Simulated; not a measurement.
Relaxation of CH$_{9}$NO$_{2}$Si (14 atoms, charge 0, multiplicity 1), to a largest force component of 0.03 eV/Å in at most 50 steps.

These are results of an electronic-structure code, RKS PBE0-D4/6-31G*, not measurements.

```xyz
14
Properties=species:S:1:pos:R:3:forces:R:3
Si -0.469 0.102 0.417 0.58 -0.68 -0.39
N 0.416 -1.339 -0.164 -0.49 0.71 0.49
O -1.289 0.936 -0.764 -0.05 -0.03 0.02
C -0.625 1.502 -1.866 -0.02 0.03 -0.05
H 0.609 0.979 0.956 -0.03 0.02 0.00
H -1.527 -0.298 1.357 -0.01 -0.04 0.01
H 0.866 -1.734 2.072 -0.07 0.02 -0.18
O 0.740 -1.245 2.900 0.04 -0.03 0.05
H -0.135 -2.056 -0.623 0.01 -0.02 0.01
H 1.257 -1.163 -0.701 -0.01 0.00 -0.01
H -1.318 2.180 -2.373 0.02 0.01 -0.01
H 0.263 2.080 -1.568 0.00 0.01 0.03
H -0.310 0.734 -2.586 0.01 -0.01 0.01
H 1.520 -0.679 2.944 0.01 0.01 0.01
```

**Question.** Where does it end, and by what steps?

**Answer.** The forces met the threshold. After 8 steps the energy has fallen by 0.075 eV; H14 moved furthest, 0.35 Å.

| step | energy less start (eV) | largest force component (eV/Å) | accepted |
| --- | --- | --- | --- |
| 0 | 0.0000 | 0.709 | yes |
| 1 | -0.0041 | 1.688 | yes |
| 2 | -0.0338 | 0.714 | yes |
| 3 | 0.0225 | 1.041 | no |
| 4 | -0.0562 | 0.991 | yes |
| 5 | -0.0736 | 0.055 | yes |
| 6 | -0.0745 | 0.041 | yes |
| 7 | -0.0751 | 0.051 | yes |
| 8 | -0.0753 | 0.015 | yes |

```xyz
14
Properties=species:S:1:pos:R:3
Si -0.533 0.179 0.382
N 0.373 -1.264 0.000
O -1.327 0.901 -0.885
C -0.621 1.523 -1.933
H 0.481 1.131 0.918
H -1.603 -0.197 1.324
H 0.847 -1.638 1.901
O 0.920 -1.519 2.868
H -0.150 -2.069 -0.327
H 1.222 -1.165 -0.544
H -1.331 2.102 -2.531
H 0.153 2.208 -1.557
H -0.141 0.783 -2.590
H 1.710 -0.975 2.973
```

The run took 48 s on 2 threads of Arm Neoverse N1, on a shared host, peak memory 0.2 GiB.
